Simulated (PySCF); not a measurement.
C3H6NSi: g tensor and hyperfine couplings

Compound: C3H6NSi (doublet state).
Cartesian coordinates in Å at the GFN2-xTB level; atoms count from 1:
```xyz
11
C3H6NSi angstrom
Si    -1.535    1.058   -0.555
C     -0.792   -0.555    0.125
C      0.697   -0.583   -0.108
C      1.634   -0.079    0.874
N      1.589   -1.332    0.845
H     -1.053    2.235    0.160
H     -1.391    1.181   -1.999
H     -1.246   -1.423   -0.356
H     -0.987   -0.648    1.196
H      1.001   -0.603   -1.151
H      2.089    0.750    1.362
```

The hyperfine couplings belong to this conformer and change with its torsions.

The species is `[SiH2]C[C@H]1C=N1` [radical].

The calculation used UKS B3LYP, pcH-1 on C H N Si, non-relativistic, mean-field spin-orbit, GIAO (PySCF). One conformer (not necessarily the lowest) at the GFN2-xTB geometry, without solvent, vibrations or thermal averaging. Couplings are sensitive to structure, and on GFN2-xTB geometries they can be far from those on DFT ones, by a factor of two or more for some ions and for spin on atoms past the first row. No stability test was run, so a lower SCF solution isn't excluded.

```
g1, g2, g3                      : 2.00213, 2.00403, 2.00429
g_iso                           : 2.00348
Form of g                       : close to axial: the two nearest values differ by 12 % of g3 − g1
⟨S²⟩                            : 0.7516 (exact 0.7500)
HOMO–LUMO gap, α and β orbitals : 4.68, 4.73 eV
```

Hyperfine couplings atom by atom, in 10⁻⁴ cm⁻¹; T1 to T3 are the principal values of the dipolar part; ρ(0) is the spin density at the nucleus (1 × 10⁻⁴ cm⁻¹ = 2.998 MHz):

```csv
atom,isotope,a_iso,of which spin–orbit,T1,T2,T3,Mulliken spin population,ρ(0) (bohr⁻³)
Si1,29Si,-138.5,0.3,-59.1,29.6,29.6,0.99,0.4682
C2,13C,5.3,0.0,-1.0,-1.0,2.0,-0.01,0.0140
C3,13C,17.3,0.0,-0.9,-0.6,1.4,0.01,0.0460
C4,13C,0.3,0.0,-0.2,-0.1,0.3,0.00,0.0008
N5,14N,0.1,0.0,-0.5,-0.4,0.9,0.02,0.0008
H6,1H,8.5,0.0,-3.4,0.5,3.0,0.00,0.0057
H7,1H,7.8,0.0,-3.5,0.5,3.0,-0.01,0.0052
H8,1H,0.4,0.0,-1.3,-0.8,2.1,0.00,0.0003
H9,1H,1.1,0.0,-1.3,-0.8,2.1,0.00,0.0007
H10,1H,-0.3,0.0,-0.8,-0.4,1.2,0.00,-0.0002
H11,1H,0.7,0.0,-0.4,-0.2,0.6,0.00,0.0005
```

The largest Mulliken spin population is on Si1 (+0.99). The angles at Si1 add up to 337.8°, so it is pyramidal.

Axes: g3 points within 14° of the Si1–C2 bond.

Under fast tumbling the dipolar parts average out, and these isotropic splittings remain: 2 × 1H (H6/H7, I = 1/2, 3 lines) with 0.87 mT, 1 × 1H (H9, I = 1/2, 2 lines) with 0.12 mT, 1 × 1H (H11, I = 1/2, 2 lines) with 0.08 mT, 1 × 1H (H8, I = 1/2, 2 lines) with 0.04 mT and 1 × 1H (H10, I = 1/2, 2 lines) with 0.03 mT.

Means are taken over nuclei equivalent by connectivity, which assumes that they swap fast.

The 13C coupling of C3 (51.7 MHz) shows only in satellite lines or after enrichment, since that isotope makes up about 1.07 % of natural carbon.

The 29Si coupling of Si1 (-415.1 MHz) shows only in satellite lines or after enrichment, since that isotope makes up about 4.7 % of natural silicon.

Cost: the PySCF run behind this (11 atoms in its input) took 28 s of wall time on one thread of Arm Neoverse V1, with a peak memory of 0.68 GiB. The host was shared, so the time is rough.
